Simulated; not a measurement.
The dysprosium ion Dy20+, 46 electrons, occupied as [Ar] 3d10 4s2 4p4 4d10 5p2 (not the ground configuration). Calculated with a radial shooting solver on a logarithmic mesh with Libxc functionals: Dirac Kohn-Sham, PBE, spin-unpolarised, spherical densities, finite nucleus; open shells fill j = l - 1/2 first; Fermi nuclear charge, rms radius 5.2218 fm.

Unscreened Slater integrals over Kohn-Sham orbitals (eV). Large and small components are both included. Empty in this configuration: 5p3/2.

F0(5p1/2,5p1/2): 24.817
F0(5p1/2,4d5/2): 29.806
G3(5p1/2,4d5/2): 3.1980
F0(5p1/2,4d3/2): 29.887
G1(5p1/2,4d3/2): 3.0737
F0(5p1/2,4p3/2): 29.943
G2(5p1/2,4p3/2): 2.9046
F0(5p1/2,5p3/2): 24.380
G2(5p1/2,5p3/2): 12.945
F0(4d5/2,4d5/2): 44.818
F2(4d5/2,4d5/2): 22.960
F4(4d5/2,4d5/2): 15.558
F0(4d5/2,4d3/2): 45.110
F2(4d5/2,4d3/2): 23.085
G2(4d5/2,4d3/2): 23.022
G4(4d5/2,4d3/2): 15.602
F0(4d5/2,4p3/2): 45.278
F2(4d5/2,4p3/2): 23.364
G1(4d5/2,4p3/2): 29.323
G3(4d5/2,4p3/2): 18.653
F0(4d5/2,5p3/2): 28.998
F2(4d5/2,5p3/2): 10.130
G1(4d5/2,5p3/2): 2.8621
G3(4d5/2,5p3/2): 2.9452
F0(4d3/2,4d3/2): 45.409
F2(4d3/2,4d3/2): 23.225
F0(4d3/2,4p3/2): 45.576
F2(4d3/2,4p3/2): 23.492
G1(4d3/2,4p3/2): 29.335
G3(4d3/2,4p3/2): 18.690
F0(4d3/2,5p3/2): 29.074
F2(4d3/2,5p3/2): 10.041
G1(4d3/2,5p3/2): 2.8321
G3(4d3/2,5p3/2): 2.9060
F0(4p3/2,4p3/2): 45.840
F2(4p3/2,4p3/2): 24.036
F0(4p3/2,5p3/2): 29.128
F2(4p3/2,5p3/2): 9.9795
G0(4p3/2,5p3/2): 2.1503
G2(4p3/2,5p3/2): 2.8235
F0(5p3/2,5p3/2): 23.977
F2(5p3/2,5p3/2): 12.871

Cost: the run behind this took 0.16 s on one thread of Intel Xeon Platinum 8259CL. The host was shared, so the time is rough.
